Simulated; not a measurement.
Bonds to the group Y in adamantane-like cage (HSi)3(YSi)O6. All species are isolated molecules in the gas phase. Each species was relaxed from one start; no search for lower structures was made at this level. Strings in code marks are SMILES.

The numbers are results of B3LYP-D3(BJ)/def2-SVP run with an electronic-structure code, not measurements. B3LYP has the VWN-RPA correlation part, as in Gaussian.

```
species                                                                           dipole moment (D)  LUMO (eV)
--------------------------------------------------------------------------------  -----------------  ---------
group removed as a radical                                                                     0.18          –
Y = methyl (adamantane-like cage (HSi)3(methylSi)O6)                                           1.20       0.91
Y = ethyl                                                                                       ___       0.84
Y = isopropyl                                                                                  1.22        ___
Y = tert-butyl                                                                                 1.16       0.89
Y = vinyl (adamantane-like cage (HSi)3(vinylSi)O6)                                             1.29        ___
Y = allyl (adamantane-like cage (HSi)3(allylSi)O6)                                                –      -0.06
Y = benzyl (adamantane-like cage (HSi)3(benzylSi)O6)                                              –      -0.39
Y = phenyl                                                                                     1.66      -1.10
Y = trifluoromethyl (adamantane-like cage (HSi)3(trifluoromethylSi)O6)                         2.25        ___
Y = 2,2,2-trifluoroethyl (adamantane-like cage (HSi)3(2,2,2-trifluoroethylSi)O6)                ___       0.57
Y = cyclopentyl (adamantane-like cage (HSi)3(cyclopentylSi)O6)                                    –       0.89
```

**Question.** Fill in the missing entries.

**Answer.** 
- Y = ethyl, dipole moment (D): 1.24
- Y = isopropyl, LUMO (eV): 0.85
- Y = vinyl (adamantane-like cage (HSi)3(vinylSi)O6), LUMO (eV): -1.02
- Y = trifluoromethyl (adamantane-like cage (HSi)3(trifluoromethylSi)O6), LUMO (eV): 0.30
- Y = 2,2,2-trifluoroethyl (adamantane-like cage (HSi)3(2,2,2-trifluoroethylSi)O6), dipole moment (D): 1.82
